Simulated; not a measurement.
All-electron atom: Og0.5+ in [Rn] 5f14 6d10 7s2 7p(up 3, down 2.5) (fractional occupations, a model configuration).

Calculated with a radial shooting solver on a logarithmic mesh with Libxc functionals: scalar-relativistic Kohn-Sham, r2SCAN, spin-polarised, spherical densities, finite nucleus; meta-GGA in the generalised Kohn-Sham scheme; Fermi nuclear charge, rms radius 6.14 fm (estimated from 0.836 A^(1/3) + 0.57 fm).

Energy parts (eV):
| part | energy |
|---|---|
| total | -1473884.39 |
| kinetic | 2057044.94 |
| electron-nucleus | -4022259.64 |
| Hartree | 511864.88 |
| exchange-correlation | -20534.57 |

Orbitals (lengths in bohr, moments of r in powers of bohr; r(max) is where P^2 peaks):
orbital  occ.  eigenvalue (eV)       <r>    r(max)      <r^4>
1s up       1        -222913.4  0.008800  0.004485  4.362e-08
1s down     1        -222913.4  0.008800  0.004485  4.362e-08
2s up       1        -46727.73   0.03706   0.03067  5.090e-06
2s down     1        -46727.73   0.03706   0.03067  5.090e-06
2p up       3        -33605.75   0.03876   0.02959  7.054e-06
2p down     3        -33605.75   0.03876   0.02959  7.054e-06
3s up       1        -12726.46   0.09756   0.08994  0.0001842
3s down     1        -12726.46   0.09756   0.08994  0.0001842
3p up       3        -9246.860    0.1092    0.1005  0.0003033
3p down     3        -9246.856    0.1092    0.1005  0.0003033
3d up       5        -7367.747    0.1015   0.08396  0.0002509
3d down     5        -7367.744    0.1015   0.08396  0.0002509
4s up       1        -3762.869    0.2081    0.2001   0.003412
4s down     1        -3762.861    0.2081    0.2001   0.003412
4p up       3        -2638.691    0.2382    0.2288   0.006000
4p down     3        -2638.684    0.2382    0.2288   0.006000
4d up       5        -1923.047    0.2467    0.2322   0.007365
4d down     5        -1923.040    0.2467    0.2322   0.007365
4f up       7        -1290.271    0.2330    0.1951   0.006485
4f down     7        -1290.264    0.2330    0.1951   0.006485
5s up       1        -1045.789    0.4081    0.3972    0.04787
5s down     1        -1045.770    0.4081    0.3972    0.04787
5p up       3        -669.0571    0.4784    0.4620    0.09196
5p down     3        -669.0427    0.4784    0.4620    0.09195
5d up       5        -402.0524    0.5352    0.5060     0.1517
5d down     5        -402.0364    0.5352    0.5060     0.1516
5f up       7        -161.3162    0.6111    0.5449     0.2945
5f down     7        -161.2945    0.6111    0.5449     0.2945
6s up       1        -228.6595    0.8051    0.7689     0.7198
6s down     1        -228.6184    0.8052    0.7689     0.7201
6p up       3        -118.4860     1.002    0.9359      1.777
6p down     3        -118.4689     1.003    0.9360      1.776
6d up       5         -41.2559     1.300     1.146      5.649
6d down     5         -41.2035     1.298     1.146      5.594
7s up       1         -32.8135     1.798     1.621      19.12
7s down     1         -32.5554     1.793     1.618      18.89
7p up       3         -11.2865     2.606     2.242      90.70
7p down   2.5         -10.8932     2.615     2.241      92.90

The highest occupied level is 7p down at -10.893 eV. The spin density at the nucleus is -62.15 e/bohr^3 (1s -2.37, 2s 1.60, 3s 1.35, 4s 0.75, 5s 0.96, 6s 1.66, 7s -66.09). The density falls to 0.001 e/bohr^3 at r = 4.60 bohr.

Time and hardware: the run behind this took 0.35 s of wall time on one thread (processor not recorded).
